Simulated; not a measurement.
Values are calculated unless marked as measured or tabulated.
Trend from Be+ to Ra+: ionisation energy by Delta-SCF between NIST ground configurations, and size. Code: a radial shooting solver on a logarithmic mesh with Libxc functionals. Model: scalar-relativistic Kohn-Sham, PBE, spin-polarised, spherical densities, finite nucleus; open shells are filled with parallel spins first (spin-orbit coupling, left out, can overturn this in heavy ions); Fermi nuclear charge, rms radius of each element as measured or else 0.836 A^(1/3) + 0.57 fm.

species  configuration  configuration of the ion  IE (eV)  NIST (eV)  kind  -e(HOMO) (eV)  outermost  <r> outermost (bohr)
Be+           [He] 2s1                      [He]   18.500     18.211  exp.    14.474 (2s)         2s                  2.25
Mg+           [Ne] 3s1                      [Ne]   15.362     15.035  exp.    11.917 (3s)         3s                  2.77
Ca+           [Ar] 4s1                      [Ar]   12.038     11.872  exp.     9.339 (4s)         4s                  3.58
Sr+           [Kr] 5s1                      [Kr]   11.193     11.030  exp.     8.677 (5s)         5s                  3.87
Ba+           [Xe] 6s1                      [Xe]   10.137     10.004  exp.     7.866 (6s)         6s                  4.31
Ra+           [Rn] 7s1                      [Rn]   10.292     10.147  exp.     7.978 (7s)         7s                  4.28

Reference values: NIST Atomic Spectra Database (exp. = measured, semi-emp. = semi-empirical, theory = theoretical value adopted there).

Time and hardware: 12 timed runs behind this needed 0.03 to 0.3 s of wall time each (median 0.15 s), on one thread (processor not recorded).
